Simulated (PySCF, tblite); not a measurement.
Isomers of C6H12N (doublet state). Computed with GFN2-xTB (tblite): harmonic, unscaled wavenumbers at the GFN2-xTB geometry, gas phase. This tight-binding method is rough: wavenumbers can miss measured ones by several per cent, in bad cases by 10 to 20. One conformer each. Open shells enter through the occupations alone, without spin polarisation, and single modes of such species can be off by tens of per cent.

Electronic energies: B3LYP/pcH-1 single points on the GFN2-xTB geometries (PySCF, gas phase).

```tsv
SMILES	electronic energy, lowest = 0 (kcal/mol)
C=C[C@](C)(N)[CH]C	0.0
C[C@@H](N)[C@@H]1[CH]CC1	8.3
[CH2][C@H]1CCN1CC	15.5
CCN1C[CH][C@@H]1C	13.4
```

How do GFN2-xTB zero-point energies change the relative energies?

```tsv
SMILES	ZPE (kcal/mol)	of it from modes above 1550 cm⁻¹	electronic (kcal/mol)	with ZPE, lowest = 0 (kcal/mol)	lowest mode (cm⁻¹)	rings
C=C[C@](C)(N)[CH]C	102.5	57.8	0.0	0.0	68	0
C[C@@H](N)[C@@H]1[CH]CC1	104.5	54.6	8.3	10.3	82	1
CCN1C[CH][C@@H]1C	104.0	50.9	13.4	14.9	86	1
[CH2][C@H]1CCN1CC	103.9	51.5	15.5	16.9	80	1
```

The zero-point energies span 2.0 kcal/mol, from `C=C[C@](C)(N)[CH]C` to `C[C@@H](N)[C@@H]1[CH]CC1`. The order is unchanged.

And how do the electronic energies of GFN2-xTB itself compare?

`C=C[C@](C)(N)[CH]C` 14.7; `C[C@@H](N)[C@@H]1[CH]CC1` 5.3; `CCN1C[CH][C@@H]1C` 0.0; `[CH2][C@H]1CCN1CC` 2.0 kcal/mol, lowest = 0. Against the energies above, taken from the same isomer `C=C[C@](C)(N)[CH]C`, the largest difference is 28.2 kcal/mol.

What do entropy and thermal enthalpy add at 298.15 K and 1 bar (rigid rotor, harmonic oscillator, one conformer each)?

```csv
SMILES,point group,symmetry number,S (cal/(mol K)),H − H(0) (kcal/mol),ZPE + H − H(0) − TS (kcal/mol)
C=C[C@](C)(N)[CH]C,C1,1,94.8,6.69,80.9
C[C@@H](N)[C@@H]1[CH]CC1,C1,1,89.2,5.88,83.8
CCN1C[CH][C@@H]1C,C1,1,89.2,5.84,83.3
[CH2][C@H]1CCN1CC,C1,1,90.0,5.91,83.0
```

S holds R ln(2S + 1) for the spin.

Wall time of the runs with 19 atoms in the input: PySCF (4 runs), 73 s to 1.7 min each. They ran on one thread of various AMD EPYC and Arm Neoverse processors. Each time covers all that its run computed. The hosts were shared, so the times are rough.
